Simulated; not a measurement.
Reactions of BrH₅Si₂ (`[SiH3][SiH2]Br`).

Isolated molecules relaxed with PBE0-D4/def2-TZVP; ΔE leaves out vibrations. CCSD(T)/CBS adds triple-zeta CCSD(T) − MP2 to the extrapolated MP2 energy (def2 sets, frozen cores). This one scheme is used for every species. DFT in def2-TZVPP. def2 core potentials past Kr. For Br, Ge, Sn outer-core shells are correlated without core-valence functions, which leaves a few kJ/mol of doubt a bond. Scalar relativity is left out up to krypton. One conformer a species, not always the lowest.

```csv
reaction,PBE-D4 (kJ/mol),CCSD/CBS(def2) (kJ/mol),PBE0-D4 (kJ/mol)
`[SiH3][SiH2]Br` + `[SiH3][SiH2]CCl` → `ClC[SiH2]Br` + `[SiH3][SiH2][SiH3]`,-11,-11,-12
`[SiH3][SiH2]Br` + `BOCO` → `BOC[SiH2]Br` + `O[SiH3]`,-100,-127,-105
`[SiH3][SiH2]Br` + `BN(C)[SiH2]Cl` → `BN([SiH2][SiH3])[SiH2]Cl` + `CBr`,41,39,41
`[SiH3][SiH2]Br` + `O[B](F)[GeH3]` → `OB(F)[SiH2][SiH3]` + `[GeH3][Br]`,12,20,12
`[SiH3][SiH2]Br` + `OCF` → `FCO[SiH2]Br` + SiH₄,-71,-96,-77
`[SiH3][SiH2]Br` + `C[O][Sn][S]C` → `C[S][Sn][O][SiH3]` + `C[SiH2]Br`,-193,-225,-204
`[SiH3][SiH2]Br` + HBr → `Br[SiH2]Br` + SiH₄,-78,-93,-82
`[SiH3][SiH2]Br` + `N[SiH2]F` → `F[SiH2]N[SiH2][SiH3]` + HBr,47,46,48
`[SiH3][SiH2]Br` + CH₃OH → `CO[SiH2][SiH3]` + HBr,16,11,17
`[SiH3][SiH2]Br` → `[SiH3]Br` + `[SiH2]`,254,233,259
```

(1) Give the CCSD(T)/CBS values in the same order. (An estimate is asked.)

Largest T1 diagnostic: 0.016, for `C[O][Sn][S]C`.

## Answers

(1) The program gave: -11, -126, 37, 20, -94, -223, -92, 45, 12, 239 kJ/mol.

Wall-clock times of runs on species here (2 to 15 atoms): PBE-D4/def2-TZVPP single point (27 runs), 0.3 to 6.5 s each on 2 to 4 threads, plus one NVIDIA H100 GPU for 2 of the runs; PBE0-D4/def2-TZVP vibrational analysis (18 runs), 0.9 s to 3.1 min each on 2 to 4 threads. They ran on various AMD EPYC, Arm Neoverse and Intel Xeon processors (where recorded). Some hosts and some GPUs were shared with other jobs. The program was a development build.
